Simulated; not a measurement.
All-electron atom: the americium ion Am72+ in [Ar] 3d5.

Method: scalar-relativistic Kohn-Sham, PBE, spin-polarised, spherical densities, finite nucleus; open shells are filled with parallel spins first (spin-orbit coupling, left out, can overturn this in heavy ions); Fermi nuclear charge, rms radius 5.9048 fm; computed with a radial shooting solver on a logarithmic mesh with Libxc functionals.

Energy parts (hartree):
| part | energy |
|---|---|
| total | -24683.1847 |
| kinetic | 30317.5966 |
| electron-nucleus | -57554.4303 |
| Hartree | 2843.2343 |
| exchange-correlation | -289.5854 |

Orbitals (lengths in bohr, moments of r in powers of bohr; <r^-3> diverges for s and p1/2; r(max) is where P^2 peaks):
[
 {"orbital": "1s up", "occ.": "1", "eigenvalue (hartree)": "-4814.955", "r(max)": "0.007663", "<r>": "0.01301", "<r^4>": "1.648e-07", "<r^-3>": "-"},
 {"orbital": "1s down", "occ.": "1", "eigenvalue (hartree)": "-4814.941", "r(max)": "0.007663", "<r>": "0.01301", "<r^4>": "1.648e-07", "<r^-3>": "-"},
 {"orbital": "2s up", "occ.": "1", "eigenvalue (hartree)": "-1074.682", "r(max)": "0.04587", "<r>": "0.05437", "<r^4>": "0.00002172", "<r^-3>": "-"},
 {"orbital": "2s down", "occ.": "1", "eigenvalue (hartree)": "-1073.547", "r(max)": "0.04584", "<r>": "0.05432", "<r^4>": "0.00002165", "<r^-3>": "-"},
 {"orbital": "2p up", "occ.": "3", "eigenvalue (hartree)": "-919.5532", "r(max)": "0.03950", "<r>": "0.05101", "<r^4>": "0.00002021", "<r^-3>": "55050"},
 {"orbital": "2p down", "occ.": "3", "eigenvalue (hartree)": "-918.5656", "r(max)": "0.03947", "<r>": "0.05096", "<r^4>": "0.00002012", "<r^-3>": "55180"},
 {"orbital": "3s up", "occ.": "1", "eigenvalue (hartree)": "-406.3189", "r(max)": "0.1274", "<r>": "0.1357", "<r^4>": "0.0006580", "<r^-3>": "-"},
 {"orbital": "3s down", "occ.": "1", "eigenvalue (hartree)": "-404.8457", "r(max)": "0.1275", "<r>": "0.1359", "<r^4>": "0.0006620", "<r^-3>": "-"},
 {"orbital": "3p up", "occ.": "3", "eigenvalue (hartree)": "-362.4258", "r(max)": "0.1298", "<r>": "0.1386", "<r^4>": "0.0007585", "<r^-3>": "15010"},
 {"orbital": "3p down", "occ.": "3", "eigenvalue (hartree)": "-361.0068", "r(max)": "0.1299", "<r>": "0.1389", "<r^4>": "0.0007642", "<r^-3>": "14920"},
 {"orbital": "3d up", "occ.": "5", "eigenvalue (hartree)": "-330.5214", "r(max)": "0.1049", "<r>": "0.1246", "<r^4>": "0.0005384", "<r^-3>": "1650"},
 {"orbital": "3d down", "occ.": "0", "eigenvalue (hartree)": "-328.7320", "r(max)": "0.1051", "<r>": "0.1249", "<r^4>": "0.0005449", "<r^-3>": "1644"},
 {"orbital": "4s up", "occ.": "0", "eigenvalue (hartree)": "-208.6734", "r(max)": "0.2612", "<r>": "0.2608", "<r^4>": "0.008099", "<r^-3>": "-"},
 {"orbital": "4s down", "occ.": "0", "eigenvalue (hartree)": "-208.1337", "r(max)": "0.2617", "<r>": "0.2613", "<r^4>": "0.008156", "<r^-3>": "-"},
 {"orbital": "4p up", "occ.": "0", "eigenvalue (hartree)": "-191.5316", "r(max)": "0.2724", "<r>": "0.2706", "<r^4>": "0.009629", "<r^-3>": "5776"},
 {"orbital": "4p down", "occ.": "0", "eigenvalue (hartree)": "-191.0179", "r(max)": "0.2729", "<r>": "0.2711", "<r^4>": "0.009704", "<r^-3>": "5745"}
]

The highest occupied level is 3d up at -8993.9 eV. The density falls to 0.001 e/bohr^3 at r = 0.47 bohr. Spin moment in Bohr magnetons: 5. The electron density at the nucleus is 8.692e+06 e/bohr^3 (large components only). The spin density at the nucleus is -418 e/bohr^3 (1s -57, 2s -1146, 3s 786). Summed over all electrons, <r^2> = 0.2924 bohr^2, which gives a Langevin (diamagnetic) susceptibility term of -0.232 x 10^-6 cm^3/mol.

Cost: the run behind this took 0.11 s (wall time) on one thread (processor not recorded).
